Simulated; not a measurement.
Species: a nucleus of charge 87.5 with 85 electrons. Configuration: [Hg] 6p5.

All-electron calculation, Dirac Kohn-Sham, PBE, spin-unpolarised, spherical densities, point nucleus; open shells fill j = l - 1/2 first. Program: a radial shooting solver on a logarithmic mesh with Libxc functionals.

Energy parts (Ry):
part                        energy
total                  -49372.8987
kinetic                 59071.5469
electron-nucleus      -126117.1746
Hartree                 18546.2773
exchange-correlation     -873.5483

Orbitals (lengths in bohr, moments of r in powers of bohr; r(90%) holds 90 % of the orbital's charge):
| orbital | occ. | eigenvalue (Ry) | <r> | <r^2> | r(90%) | <r^4> | small-component weight |
|---|---|---|---|---|---|---|---|
| 1s1/2 | 2 | -7543.195 | 0.01467 | 0.0003004 | 0.0270 | 2.542e-07 | 1.14e-01 |
| 2s1/2 | 2 | -1382.825 | 0.06092 | 0.004465 | 0.0960 | 0.00003539 | 2.65e-02 |
| 2p1/2 | 2 | -1330.935 | 0.04965 | 0.003109 | 0.0836 | 0.00002055 | 2.66e-02 |
| 2p3/2 | 4 | -1110.994 | 0.05928 | 0.004282 | 0.0963 | 0.00003600 | 2.29e-02 |
| 3s1/2 | 2 | -343.0854 | 0.1585 | 0.02888 | 0.234 | 0.001265 | 9.02e-03 |
| 3p1/2 | 2 | -319.6126 | 0.1493 | 0.02609 | 0.226 | 0.001084 | 8.97e-03 |
| 3p3/2 | 4 | -269.6233 | 0.1667 | 0.03230 | 0.250 | 0.001634 | 7.89e-03 |
| 3d3/2 | 4 | -231.9066 | 0.1442 | 0.02441 | 0.224 | 0.001050 | 7.78e-03 |
| 3d5/2 | 6 | -221.5205 | 0.1494 | 0.02607 | 0.231 | 0.001183 | 7.50e-03 |
| 4s1/2 | 2 | -84.68308 | 0.3467 | 0.1358 | 0.497 | 0.02652 | 3.20e-03 |
| 4p1/2 | 2 | -74.29049 | 0.3462 | 0.1365 | 0.502 | 0.02744 | 3.10e-03 |
| 4p3/2 | 4 | -61.60450 | 0.3817 | 0.1656 | 0.552 | 0.04016 | 2.68e-03 |
| 4d3/2 | 4 | -44.89498 | 0.3814 | 0.1678 | 0.566 | 0.04382 | 2.48e-03 |
| 4d5/2 | 6 | -42.53775 | 0.3924 | 0.1774 | 0.582 | 0.04885 | 2.37e-03 |
| 4f5/2 | 6 | -20.68156 | 0.3897 | 0.1793 | 0.610 | 0.05927 | 2.03e-03 |
| 4f7/2 | 8 | -20.09942 | 0.3953 | 0.1844 | 0.618 | 0.06263 | 1.98e-03 |
| 5s1/2 | 2 | -18.43723 | 0.7412 | 0.6144 | 1.05 | 0.5336 | 9.58e-04 |
| 5p1/2 | 2 | -14.60204 | 0.7784 | 0.6810 | 1.11 | 0.6692 | 8.67e-04 |
| 5p3/2 | 4 | -11.85107 | 0.8602 | 0.8313 | 1.23 | 0.9995 | 7.32e-04 |
| 5d3/2 | 4 | -6.31311 | 0.9957 | 1.130 | 1.46 | 1.981 | 5.46e-04 |
| 5d5/2 | 6 | -5.92600 | 1.027 | 1.203 | 1.51 | 2.249 | 5.17e-04 |
| 6s1/2 | 2 | -3.71384 | 1.693 | 3.200 | 2.41 | 14.72 | 2.12e-04 |
| 6p1/2 | 2 | -2.69714 | 1.914 | 4.111 | 2.75 | 24.88 | 1.64e-04 |
| 6p3/2 | 3 | -2.28465 | 2.137 | 5.116 | 3.07 | 38.46 | 1.33e-04 |

The highest occupied level is 6p3/2 at -31.084 eV. The density falls to 0.001 e/bohr^3 at r = 3.84 bohr.

Timing: the run behind this needed 0.24 s of wall time on one thread (processor not recorded).
